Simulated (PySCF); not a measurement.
PySCF input (M06-2X/def2-TZVPD):

```python
from pyscf import gto, scf, dft

mol = gto.M(
    atom='''
    Te    0.00000000    0.00000000    0.00000000
    Cl    0.00000000    0.00000000    2.60950906
    Cl   -0.00000000   -0.00000000   -2.60950906
    ''',
    basis='def2-tzvpd',
    ecp='def2-tzvp',
    charge=-1,
    spin=1,
    symmetry='D2h',
    verbose=4,
)

mf = dft.UKS(mol, xc='m062x').density_fit(auxbasis='def2-universal-jkfit')
mf.grids.level = 4
mf.conv_tol = 1e-9
mf.max_cycle = 100
mf.max_memory = 1500
mf.kernel()
if not mf.converged:
    mf = mf.newton()
    mf.kernel(mf.make_rdm1())
mf.analyze()
```

Output:

```
ECP def2-tzvp not found for  Cl
PySCF version 2.14.0

[INPUT] verbose = 4
[INPUT] num. atoms = 3
[INPUT] num. electrons = 59
[INPUT] charge = -1
[INPUT] spin (= nelec alpha-beta = 2S) = 1
[INPUT] symmetry D2h subgroup None
[INPUT] Mole.unit = angstrom
[INPUT] Symbol           X                Y                Z      unit          X                Y                Z       unit  Magmom
[INPUT]  1 Te     0.000000000000   0.000000000000   0.000000000000 AA    0.000000000000   0.000000000000   0.000000000000 Bohr   0.0
[INPUT]  2 Cl     0.000000000000   0.000000000000   2.609509060000 AA    0.000000000000   0.000000000000   4.931257442971 Bohr   0.0
[INPUT]  3 Cl     0.000000000000   0.000000000000  -2.609509060000 AA    0.000000000000   0.000000000000  -4.931257442971 Bohr   0.0

nuclear repulsion = 194.777906265886
point group symmetry = Dooh, use subgroup D2h
symmetry origin: [0. 0. 0.]
symmetry axis x: [1. 0. 0.]
symmetry axis y: [0. 1. 0.]
symmetry axis z: [0. 0. 1.]
num. orbitals of irrep Ag = 35
num. orbitals of irrep B1g = 8
num. orbitals of irrep B2g = 15
num. orbitals of irrep B3g = 15
num. orbitals of irrep Au = 6
num. orbitals of irrep B1u = 30
num. orbitals of irrep B2u = 21
num. orbitals of irrep B3u = 21
number of shells = 51
number of NR pGTOs = 245
number of NR cGTOs = 151
basis = def2-tzvpd
ecp = def2-tzvp

******** <class 'pyscf.df.df_jk.DFSymAdaptedUKS'> ********
method = DFSymAdaptedUKS
initial guess = minao
damping factor = 0
level_shift factor = 0
DIIS = <class 'pyscf.scf.diis.CDIIS'>
diis_start_cycle = 1
diis_space = 8
diis_damp = 0
SCF conv_tol = 1e-09
SCF conv_tol_grad = None
SCF max_cycles = 100
direct_scf = False
number electrons alpha = 30  beta = 29
XC library pyscf.dft.libxc version 7.1.2
    S. Lehtola, C. Steigemann, M. J. T. Oliveira, and M. A. L. Marques,  SoftwareX 7, 1–5 (2018)
XC functionals = m062x
    Y. Zhao and D. G. Truhlar,  Theor. Chem. Acc. 120, 215 (2008)
    Y. Zhao and D. G. Truhlar,  Theor. Chem. Acc. 120, 215 (2008)
radial grids:
    Treutler-Ahlrichs [JCP 102, 346 (1995); DOI:10.1063/1.469408] (M4) radial grids

becke partition: Becke, JCP 88, 2547 (1988); DOI:10.1063/1.454033
pruning grids: <function nwchem_prune>
grids dens level: 4
[...]
beta  HOMO (B2u) = -0.103051069509404  LUMO (B3u) = 0.0504660238595349
  HOMO = -0.103051069509  LUMO = 0.0504660238595  gap/eV = 4.17741
Extra cycle  E= -1188.47456896645  delta_E= 9.09e-13  |g|= 2.98e-07  |ddm|= 1.37e-06
converged SCF energy = -1188.47456896645  <S^2> = 0.7587917  2S+1 = 2.0087725
**** SCF Summaries ****
Total Energy =                       -1188.474568966452580
Nuclear Repulsion Energy =             194.777906265885889
One-electron Energy =                -2138.442299186083801
Two-electron Energy =                  755.189823953745531
Two-electron Coulomb Energy =          832.616480650848644
DFT Exchange-Correlation Energy =      -77.426656697103155
HOMO-LUMO gap [eV] =                     4.177412888330585
Wave-function symmetry = B3u
alpha occupancy for each irrep:     Ag  B1g  B2g  B3g   Au  B1u  B2u  B3u
                                     9    1    3    3    0    6    4    4
beta  occupancy for each irrep:     Ag  B1g  B2g  B3g   Au  B1u  B2u  B3u
                                     9    1    3    3    0    6    4    3
**** MO energy ****
alpha MO #1 (Ag #1), energy= -102.433534190938 occ= 1
alpha MO #2 (B1u #1), energy= -102.433531643602 occ= 1
alpha MO #3 (Ag #2), energy= -9.59590869510915 occ= 1
alpha MO #4 (B1u #2), energy= -9.59590460917667 occ= 1
alpha MO #5 (B1u #3), energy= -7.31556082960983 occ= 1
alpha MO #6 (Ag #3), energy= -7.3155554442898 occ= 1
alpha MO #7 (B2g #1), energy= -7.31488147993531 occ= 1
alpha MO #8 (B3u #1), energy= -7.31487832671934 occ= 1
alpha MO #9 (B3g #1), energy= -7.31357381266714 occ= 1
alpha MO #10 (B2u #1), energy= -7.31357066618314 occ= 1
alpha MO #11 (Ag #4), energy= -6.38457421009821 occ= 1
alpha MO #12 (B1u #4), energy= -4.49211398890809 occ= 1
alpha MO #13 (B3u #2), energy= -4.48980715169135 occ= 1
alpha MO #14 (B2u #2), energy= -4.47245283782867 occ= 1
alpha MO #15 (Ag #5), energy= -1.61652569988518 occ= 1
alpha MO #16 (B2g #2), energy= -1.61514318413751 occ= 1
alpha MO #17 (B3g #2), energy= -1.59994292508793 occ= 1
alpha MO #18 (B1g #1), energy= -1.59925965574114 occ= 1
alpha MO #19 (Ag #6), energy= -1.59448473343698 occ= 1
alpha MO #20 (Ag #7), energy= -0.705277613014715 occ= 1
alpha MO #21 (B1u #5), energy= -0.697354358948957 occ= 1
alpha MO #22 (Ag #8), energy= -0.533768832624276 occ= 1
alpha MO #23 (B1u #6), energy= -0.27036295523834 occ= 1
alpha MO #24 (B3u #3), energy= -0.2237713317214 occ= 1
alpha MO #25 (B2u #3), energy= -0.211940007989864 occ= 1
alpha MO #26 (B2g #3), energy= -0.200555172608187 occ= 1
alpha MO #27 (B3g #3), energy= -0.196749207092267 occ= 1
alpha MO #28 (Ag #9), energy= -0.168948515213998 occ= 1
alpha MO #29 (B3u #4), energy= -0.142992003607315 occ= 1
alpha MO #30 (B2u #4), energy= -0.115745162756516 occ= 1
alpha MO #31 (B1u #7), energy= 0.111705895365624 occ= 0
alpha MO #32 (B3u #5), energy= 0.123131367656401 occ= 0
alpha MO #33 (B2u #5), energy= 0.127063484108233 occ= 0
alpha MO #34 (Ag #10), energy= 0.130691283183253 occ= 0
alpha MO #35 (B1u #8), energy= 0.151699224871812 occ= 0
alpha MO #36 (B2g #4), energy= 0.170685601284438 occ= 0
alpha MO #37 (B3g #4), energy= 0.17202116964954 occ= 0
alpha MO #38 (B1u #9), energy= 0.182718635948804 occ= 0
alpha MO #39 (Ag #11), energy= 0.184051139743238 occ= 0
alpha MO #40 (B3u #6), energy= 0.213676941713004 occ= 0
alpha MO #41 (B2u #6), energy= 0.215374198014856 occ= 0
alpha MO #42 (B1g #2), energy= 0.233820467460597 occ= 0
alpha MO #43 (Ag #12), energy= 0.234078023300687 occ= 0
alpha MO #44 (B2g #5), energy= 0.293404620410284 occ= 0
alpha MO #45 (B3g #5), energy= 0.299110940178785 occ= 0
alpha MO #46 (B1u #10), energy= 0.332481228664476 occ= 0
alpha MO #47 (Ag #13), energy= 0.339268238543882 occ= 0
alpha MO #48 (Au #1), energy= 0.361615579973009 occ= 0
alpha MO #49 (B1u #11), energy= 0.361844364929256 occ= 0
alpha MO #50 (B3u #7), energy= 0.375247591046665 occ= 0
alpha MO #51 (Ag #14), energy= 0.375946911498136 occ= 0
alpha MO #52 (B2u #7), energy= 0.37806003527647 occ= 0
alpha MO #53 (B1u #12), energy= 0.401744851876082 occ= 0
alpha MO #54 (B1g #3), energy= 0.408557925466245 occ= 0
alpha MO #55 (Ag #15), energy= 0.408596287452142 occ= 0
alpha MO #56 (B2g #6), energy= 0.431032481339395 occ= 0
alpha MO #57 (B3g #6), energy= 0.43213031449492 occ= 0
alpha MO #58 (B3u #8), energy= 0.443147289159259 occ= 0
alpha MO #59 (B2u #8), energy= 0.446307783712276 occ= 0
alpha MO #60 (Ag #16), energy= 0.490094623860048 occ= 0
alpha MO #61 (B1g #4), energy= 0.499366521979319 occ= 0
alpha MO #62 (Ag #17), energy= 0.506654549023139 occ= 0
alpha MO #63 (B1u #13), energy= 0.52536559847244 occ= 0
alpha MO #64 (B2g #7), energy= 0.556152211736128 occ= 0
alpha MO #65 (B3g #7), energy= 0.566199790489639 occ= 0
alpha MO #66 (Ag #18), energy= 0.583753958648687 occ= 0
alpha MO #67 (B3u #9), energy= 0.683910682886259 occ= 0
alpha MO #68 (B2u #9), energy= 0.687958667525158 occ= 0
alpha MO #69 (Ag #19), energy= 0.759692579276168 occ= 0
alpha MO #70 (B2g #8), energy= 0.789117326775802 occ= 0
alpha MO #71 (B3g #8), energy= 0.794707744162414 occ= 0
alpha MO #72 (B1u #14), energy= 0.819297486233051 occ= 0
alpha MO #73 (Au #2), energy= 0.828766543524837 occ= 0
alpha MO #74 (B1u #15), energy= 0.828864375958102 occ= 0
alpha MO #75 (Ag #20), energy= 0.837951748709877 occ= 0
alpha MO #76 (B3u #10), energy= 0.842981086647216 occ= 0
alpha MO #77 (B2u #10), energy= 0.846433293831061 occ= 0
alpha MO #78 (B1g #5), energy= 0.850350507586887 occ= 0
alpha MO #79 (Ag #21), energy= 0.850420891500994 occ= 0
alpha MO #80 (B2g #9), energy= 0.89928468359485 occ= 0
alpha MO #81 (B3g #9), energy= 0.901842689607323 occ= 0
alpha MO #82 (B1u #16), energy= 0.981752041726528 occ= 0
alpha MO #83 (B3u #11), energy= 1.0031168669281 occ= 0
alpha MO #84 (B2u #11), energy= 1.00400599189888 occ= 0
alpha MO #85 (B1u #17), energy= 1.00842857006626 occ= 0
alpha MO #86 (Au #3), energy= 1.00868621913703 occ= 0
alpha MO #87 (Ag #22), energy= 1.03336891944159 occ= 0
alpha MO #88 (B3u #12), energy= 1.08468494005943 occ= 0
alpha MO #89 (B1u #18), energy= 1.09678968690683 occ= 0
alpha MO #90 (B2u #12), energy= 1.10666567750925 occ= 0
alpha MO #91 (B3u #13), energy= 1.21201288598387 occ= 0
alpha MO #92 (B1u #19), energy= 1.22588268770041 occ= 0
alpha MO #93 (B2u #13), energy= 1.24520255641821 occ= 0
alpha MO #94 (Ag #23), energy= 1.37789412588015 occ= 0
alpha MO #95 (B1u #20), energy= 1.5850450962719 occ= 0
alpha MO #96 (B1g #6), energy= 1.6197204171381 occ= 0
alpha MO #97 (Ag #24), energy= 1.62067756693069 occ= 0
alpha MO #98 (B2g #10), energy= 1.69526163254118 occ= 0
alpha MO #99 (B3g #10), energy= 1.72555186805297 occ= 0
alpha MO #100 (Ag #25), energy= 1.89859189182201 occ= 0
alpha MO #101 (Au #4), energy= 2.14196085509615 occ= 0
alpha MO #102 (B1u #21), energy= 2.14211913158064 occ= 0
```
